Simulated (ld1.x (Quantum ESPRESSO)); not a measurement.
Building the PAW potential for tungsten (LDA (PZ), scalar-relativistic).

| Property | Result |
| --- | --- |
| Element | W (Z = 74) |
| Generator | ld1.x (Quantum ESPRESSO) 7.5 |
| Type | PAW |
| Functional | LDA (PZ) |
| Relativity | scalar-relativistic |
| Frozen core | [Kr] 4d10 4f14 5s2 |
| Valence charge | 12 |
| Reference configuration | 5p6 5d4 6s2 6p0 |
| Partial waves | 6s (bound): rcut 2.00, rcutus 2.55 bohr; 6s channel at 0.05 Ry: rcut 2.00, rcutus 2.55 bohr; 5p (bound): rcut 1.65, rcutus 1.80 bohr; 6p (bound, empty): rcut 1.65, rcutus 1.80 bohr; 5d (bound): rcut 1.95, rcutus 2.10 bohr; 5d channel at 1.2 Ry: rcut 1.95, rcutus 2.10 bohr |
| Local potential | all-electron potential smoothed inside 2.30 bohr (lloc = -1) |
| Core correction | Bessel-smoothed model core, default radius (core density twice the valence density) |
| Augmentation charge | PSQ, radius 1.55 bohr |

All-electron outer shells of the reference configuration (LDA (PZ), scalar-relativistic, ld1.x):

```json
{"shell": "5s", "level (eV)": "-79.30", "outermost node (bohr)": "0.53", "outermost maximum (bohr)": "0.96"}
{"shell": "5p", "level (eV)": "-43.38", "outermost node (bohr)": "0.57", "outermost maximum (bohr)": "1.09"}
{"shell": "4f", "level (eV)": "-33.46", "outermost node (bohr)": "–", "outermost maximum (bohr)": "0.43"}
{"shell": "6s", "level (eV)": "-5.91", "outermost node (bohr)": "1.28", "outermost maximum (bohr)": "2.64"}
{"shell": "5d", "level (eV)": "-4.68", "outermost node (bohr)": "0.63", "outermost maximum (bohr)": "1.50"}
{"shell": "6p", "level (eV)": "-1.47", "outermost node (bohr)": "1.54", "outermost maximum (bohr)": "3.75"}
```

(1) Is a potential produced?

## Answers

(1) No. ld1.x (Quantum ESPRESSO) 7.5 stopped with "new_paw_hamiltonian: negative rho": the spherical valence density built from the smooth waves and the augmentation charge turned negative at some radius.

The calculation behind this lasted 0.2 s of wall time on one thread (processor not recorded).
